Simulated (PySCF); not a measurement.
Calculation: PBE-D3(BJ)/def2-TZVP // PBE0-D3(BJ)/def2-SVP in PySCF. All species are isolated molecules in the gas phase. One relaxed conformer stands for a flexible species; it need not be the lowest. Excitations are Tamm–Dancoff values on a coarser integration grid. The basis has no diffuse functions, so Rydberg states are missing or too high.

Reference species (SMILES): `C(C)C(CC)(CC)[SiH3]` (neutral, multiplicity 1).

T1 excitation (TDA): 6.56 eV
S1 oscillator strength: 0.015
HOMO: -6.56 eV
S1 excitation (TDA): 6.88 eV

Changed species: `CCC(CC)(CC)CC` (4 of 4 SiH3 replaced by C2H5; the reference has 3 of 4 SiH3 replaced by C2H5).

### Question
Predict the effect on the T1 excitation (TDA), S1 oscillator strength, HOMO and S1 excitation (TDA).

### Answer
the T1 excitation (TDA) rises by 0.45 eV, to 7.01 eV; the S1 oscillator strength falls by 0.013, to 0.002; the HOMO falls by 0.40 eV, to -6.96 eV; the S1 excitation (TDA) rises by 0.22 eV, to 7.10 eV.
